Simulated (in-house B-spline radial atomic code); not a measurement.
The outermost shell (largest non-relativistic mean radius) with and without relativity; Dirac values are averaged over j. Computed with an all-electron radial atomic-structure program (B-spline basis): non-relativistic Hartree-Fock and Dirac-Hartree-Fock, averages of the configuration (point nuclei without relativity, finite nuclei with it).

```
ion           configuration  outermost shell  radius non-relativistic (bohr)  radius Dirac (bohr)  radius change (%)  level non-relativistic (eV)  level Dirac (eV)  spin-orbit splitting (eV)
  F            [He] 2s2 2p5               2p                          1.0848               1.0847         -0.0066891                      -19.865           -19.852                   0.072615
 Mn            [Ar] 3d5 4s2                ?                               ?                    ?                  ?                            ?                 ?                          ?
 Ru            [Kr] 4d7 5s1               5s                          3.8772               3.6971            -4.6439                       -5.698           -6.0737                          -
 Gd        [Xe] 4f7 5d1 6s2                ?                               ?                    ?                  ?                            ?                 ?                          ?
 Bi  [Xe] 4f14 5d10 6s2 6p3               6p                          3.1365               3.0508            -2.7328                       -7.788           -7.8082                     2.1036
 Cm        [Rn] 5f7 6d1 7s2               7s                          4.8621               4.0816            -16.053                       -4.712           -5.8968                          -
```

Question: Fill in the row of Mn.

Answer: outermost shell: 4s; radius non-relativistic (bohr): 3.3494; radius Dirac (bohr): 3.3153; radius change (%): -1.017; level non-relativistic (eV): -6.840; level Dirac (eV): -6.9231.

Question: Fill in the row of Gd.

Answer: outermost shell: 6s; radius non-relativistic (bohr): 4.554; radius Dirac (bohr): 4.276; radius change (%): -6.1046; level non-relativistic (eV): -5.033; level Dirac (eV): -5.4374.

Question: Which member changes most?

Answer: Curium (Cm): its 7s shell contracts by 16.1 %.

Timing: 12 timed runs behind this needed 0.03 to 2.5 s of wall time each (median 0.6 s), on one thread (processor not recorded).
